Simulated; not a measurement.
BeCl2 (SMILES [Cl][Be][Cl]), singlet, at a GFN2-xTB geometry (such geometries of metal compounds can be far from the true shape), atoms displaced at random by about 0.02 Å a coordinate.

The program was given this input:
Input:
```yaml
crystal:
  periodic: [false, false, false]
  atoms:
    - {symbol: Be, position_ang: [0.02266056, -0.00120888, -0.00205710]}
    - {symbol: Cl, position_ang: [0.04816885, 0.03540951, 1.76855121]}
    - {symbol: Cl, position_ang: [-0.00121063, 0.01356769, -1.76604104]}
basis:
  gaussian:
    orbitals: 3-21G.json
hamiltonian:
  xc: b3lyp
relax: {}
```
The basis file holds 3-21G in the JSON format of the Basis Set Exchange.

Q: What does this run give for the number of basis functions, Mulliken (on the basis functions themselves) charges in atom order, total energy at the end of the optimisation, dipole moment?

A: 
```yaml
number_of_basis_functions: 35
Mulliken (on the basis functions themselves) charges in atom order: Be1 0.57, Cl2 -0.28, Cl3 -0.28
total_energy_at_the_end_of_the_optimisation: -930.8175 Eh
dipole_moment: 0.00 D
```
